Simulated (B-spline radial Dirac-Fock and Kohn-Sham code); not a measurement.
Run log: Sg

ΔSCF core binding energies without Breit or QED terms, calculated with an atomic code on a B-spline grid. Keys: rel is the Hamiltonian (dirac, or spin-free x2c and nr, where L3 and M5 stand for the whole 2p and 3d shells), method is hf or an exchange,correlation pair (spin-unpolarised, also for the hole states), nuc the nuclear model, radius_factor scales its radius, rmax is the box in bohr, h the logarithmic mesh step, order the B-spline order, points the quadrature points per cell, c_factor scales the speed of light, and damp, ndamp, maxit and tol steer the iteration. The run stops when the commutator error falls below 10·tol·max(1, Z/10), or the numerical noise floor, and the energy has settled to about 1e-8 Ha; the virial ratio is −V/T.

Input (task.json):

```json
{"items": [{"Z": 106, "q": 0, "cfg": [[1, 0, 2], [2, 0, 2], [2, 1, 6], [3, 0, 2], [3, 1, 6], [3, 2, 10], [4, 0, 2], [4, 1, 6], [4, 2, 10], [4, 3, 14], [5, 0, 2], [5, 1, 6], [5, 2, 10], [5, 3, 14], [6, 0, 2], [6, 1, 6], [6, 2, 4], [7, 0, 2]], "A": 269, "rrms": 5.9666, "do": "settings", "holes": ["K", "L3", "M5"],
  "settings": [{"rel": "dirac", "method": "hf", "nuc": "fermi", "radius_factor": 1.0, "rmax": 45.0, "h": 0.3, "order": 8, "points": 10, "c_factor": 1.0, "maxit": 74, "damp": 0.97, "ndamp": 100, "tol": 1e-08}]}]}
```

Command: `python xray2_run.py task.json out`

Ground-state iterations:

```
iter   energy (Ha)        error
   1   -40718.21030596  6.86e+00
   2   -40722.25332928  4.27e-01
   3   -40722.43281412  4.07e-01
   4   -40722.58874284  3.88e-01
   5   -40722.72446258  3.71e-01
   6   -40722.84279164  3.54e-01
   7   -40722.94611525  3.38e-01
   8   -40723.03646090  3.23e-01
   9   -40723.11555862  3.09e-01
  10   -40723.18488957  2.95e-01
  11   -40723.24572555  2.82e-01
  12   -40723.29916147  2.70e-01
  13   -40723.34614211  2.59e-01
  14   -40723.38748446  2.49e-01
  15   -40723.42389630  2.39e-01
  23   -40723.59701821  1.74e-01
  31   -40723.66282062  1.28e-01
  39   -40723.68891075  9.41e-02
  47   -40723.69970420  6.97e-02
  55   -40723.70436954  5.18e-02
  63   -40723.70647675  3.88e-02
  71   -40723.70746933  2.91e-02
  74   -40723.70769191  2.62e-02
```

The ground state had not converged after 74 iterations, with total energy -40723.70769 Ha, virial ratio 1.74223 and highest orbital energy -7.01 eV. ΔSCF binding energies: K (1s) 165970.6 eV, L3 (2p3/2) 24017.3 eV, M5 (3d5/2) 5310.1 eV (not all states converged, so these are not final).

Question: One setting is unsound. Which, and why?

Answer: damp is so close to 1 that the orbitals hardly move in each step. With the default settings (Dirac Hartree-Fock): The ground state converged in 12 iterations, with total energy -40723.70848 Ha, virial ratio 1.74211 and highest orbital energy -6.99 eV. ΔSCF binding energies: K (1s) 165970.6 eV, L3 (2p3/2) 24017.3 eV, M5 (3d5/2) 5310.1 eV.
